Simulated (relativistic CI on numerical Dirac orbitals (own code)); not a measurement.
Radial Dirac CI calculation of At³⁺.

Command:

```sh
python run_levels.py task.json out
```

Input:

```
atom At  Z=85  charge=3  electrons=82
nucleus A=210  rms_radius_fm=5.5391
hamiltonian dirac-coulomb  breit=on  qed=on  c_scale=1
orbitals kli  potential=per-configuration
slater_scale 5
correlation none
mixing on
grid step=0.0125 r_max=64.9
scf mixing=0.4 start=green max_iterations=57 tolerance=2e-08 node_fill=0.05
configurations
  [Xe] 4f14 5d10 6s2 6p2
  [Xe] 4f14 5d10 6s 6p3
  [Xe] 4f14 5d10 6s2 6p 6d
end
```

Output:

```
SCF 1: [Xe] 4f14 5d10 6s2 6p2
 iter      energy (Ha)   residual   last orbital (Ha)
    1    -22849.415302   3.67e+00     -2.29512
    2    -22902.550843   1.06e+00     -1.53819
    3    -22907.332759   2.76e-01     -1.31113
    4    -22907.624809   1.47e-01     -1.32681
    5    -22907.666663   9.82e-03     -1.30281
    6    -22907.665802   6.38e-03     -1.30136
    7    -22907.666769   6.29e-04     -1.30200
    8    -22907.666929   3.41e-04     -1.30213
    9    -22907.666879   5.97e-06     -1.30208
   10    -22907.666878   4.00e-06     -1.30208
   11    -22907.666879   9.54e-08     -1.30209
   12    -22907.666879   8.79e-09     -1.30209
SCF 2: [Xe] 4f14 5d10 6s 6p3
 iter      energy (Ha)   residual   last orbital (Ha)
    1    -22849.166589   3.65e+00     -2.29512
    2    -22902.020591   1.06e+00     -1.53373
    3    -22906.796185   2.77e-01     -1.30749
    4    -22907.082416   1.48e-01     -1.32609
    5    -22907.124412   9.26e-03     -1.30239
    6    -22907.123770   6.13e-03     -1.30123
    7    -22907.124631   6.96e-04     -1.30187
    8    -22907.124794   3.73e-04     -1.30203
    9    -22907.124743   7.08e-06     -1.30198
   10    -22907.124743   4.35e-06     -1.30198
   11    -22907.124743   9.57e-08     -1.30198
   12    -22907.124743   7.48e-09     -1.30198
SCF 3: [Xe] 4f14 5d10 6s2 6p 6d
 iter      energy (Ha)   residual   last orbital (Ha)
    1    -22849.303359   3.66e+00     -1.32423
    2    -22902.000477   1.06e+00     -0.88522
    3    -22906.762074   2.77e-01     -0.77110
    4    -22907.045942   1.50e-01     -0.77668
    5    -22907.087082   1.04e-02     -0.76506
    6    -22907.086299   5.55e-03     -0.76414
    7    -22907.087067   7.35e-04     -0.76441
    8    -22907.087232   3.25e-04     -0.76447
    9    -22907.087187   9.69e-06     -0.76445
   10    -22907.087187   5.18e-06     -0.76445
   11    -22907.087188   1.12e-07     -0.76445
   12    -22907.087188   7.60e-09     -0.76445
orbital energies (Ha): 5s -8.0487  5p1/2 -6.3201  5p3/2 -5.2382  5d3/2 -2.7757  5d5/2 -2.6329  6s -1.8783  6p1/2 -1.4512  6p3/2 -1.3021
configuration averages (Ha): Dirac-Coulomb, Breit, QED
  6s2 6p2                     -22907.666879   28.154911   19.514088
  6s 6p3                      -22907.124743   28.154965   19.511758
  6s2 6p 6d                   -22907.087188   28.153515   19.514010
levels: no., configuration, term, J, E (cm-1), weight
   1 6s 6p3                 5S*  2                0.0  0.98
   2 6s2 6p2                3P   0            62350.5  0.97
   3 6s2 6p2                3P   1            78883.4  1.00
   4 6s2 6p2                3P   2            96578.8  0.91
   5 6s 6p3                 3D*  1           111539.2  0.64
   6 6s 6p3                 3D*  2           113023.0  0.61
   7 6s 6p3                 3D*  3           124956.6  0.65
   8 6s2 6p2                1D   2           151313.4  0.91
   9 6s2 6p 6d              1D*  2           156912.8  0.64
  10 6s 6p3                 3P*  0           182260.2  0.60
  11 6s 6p3                 3P*  1           184721.6  0.54
  12 6s2 6p 6d              3F*  2           188495.5  0.53
  13 6s2 6p 6d              3F*  2           193645.9  0.37
  14 6s2 6p 6d              3F*  3           197096.4  0.98
lowest total energy -22860.537013 Ha
end: converged
```

Against the reference input this run has: Slater scale 5. The reference run ends at -22860.191976 Ha with Breit and QED terms. The iteration limit was 57 against 150. This setting is bad on purpose; its numbers may not be properties of the ion.

With so few configurations and no correlation, terms lie too far apart (by 10 to 50 % or more near neutrality), their order can be wrong, and levels of other configurations are missing.

Run time about 0.58 s of CPU on one thread of Neoverse-N1 (shared host).
